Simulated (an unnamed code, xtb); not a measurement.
One start, two levels: CH6F2Si2 (intended: SMILES FC(F)[SiH2][SiH3]), every atom displaced at random, sigma 0.45 A.

```xyz
11

F      1.9902    -1.4994     0.7248
C      0.6480    -2.3353     1.2651
F      1.2517    -1.8214     0.2011
Si    -0.7016     0.6474     0.7087
Si    -0.0846     1.5923    -1.6364
H     -0.6639    -2.4536     0.8921
H     -2.1943    -0.8360    -0.4439
H     -1.3108     0.5841     1.6737
H     -1.0127     2.6733    -0.8535
H      0.4152     1.3282    -2.8049
H      1.6631     2.1204     0.2734
```
Charge 0, spin multiplicity 1.

With GFN2-xTB as run in xtb the first stationary point (minimum) lies 670.4 kcal/mol below the start; the intended bonds are there; point group C1.

**Question.** What does B3LYP (VWN5)/def2-TZVP, restricted in the unnamed code give from the same start?

**Answer.** A different structure: the first stationary point (very flat minimum (lowest mode 1 cm⁻¹; its symmetry is not resolved)) lies 801.0 kcal/mol below the start; it ends as separated H6Si2 + CF2 (closest contact F1···H11 3.9 Å), SMILES F[C]F.[SiH3][SiH3]; point group C1.
Distances (Å): F1–C2 1.304, C2–F3 1.304, Si4–Si5 2.350, Si4–H6 1.484, Si4–H7 1.484, Si4–H8 1.484, Si5–H9 1.484, Si5–H10 1.484, Si5–H11 1.484; angles (°): F1–C2–F3 104.8, Si5–Si4–H6 110.3, Si5–Si4–H7 110.4, Si5–Si4–H8 110.4, H6–Si4–H7 108.5, H6–Si4–H8 108.5, H7–Si4–H8 108.6, Si4–Si5–H9 110.4, Si4–Si5–H10 110.4, Si4–Si5–H11 110.4, H9–Si5–H10 108.6, H9–Si5–H11 108.6, H10–Si5–H11 108.5; closest contact between the pieces: F1···H11 3.90. B3LYP (VWN5): Another start of this set ends 54.0 kcal/mol lower at this level (the intended structure, SMILES FC(F)[SiH2][SiH3]; Cs).
B3LYP (VWN5): The multiplicity was held at 1; other spin states were not compared, and one may lie lower.
B3LYP (VWN5): Distances between the pieces and their soft modes are only loosely converged. Bonds are judged by distance (1.2 times the sum of covalent radii, 1.32 for bridging hydrogen, 1.5 where pieces are held stiffly; atoms across a flat four-ring of two O, N, S or halogen bridges, and doubly bridged s-block atoms, are not joined).
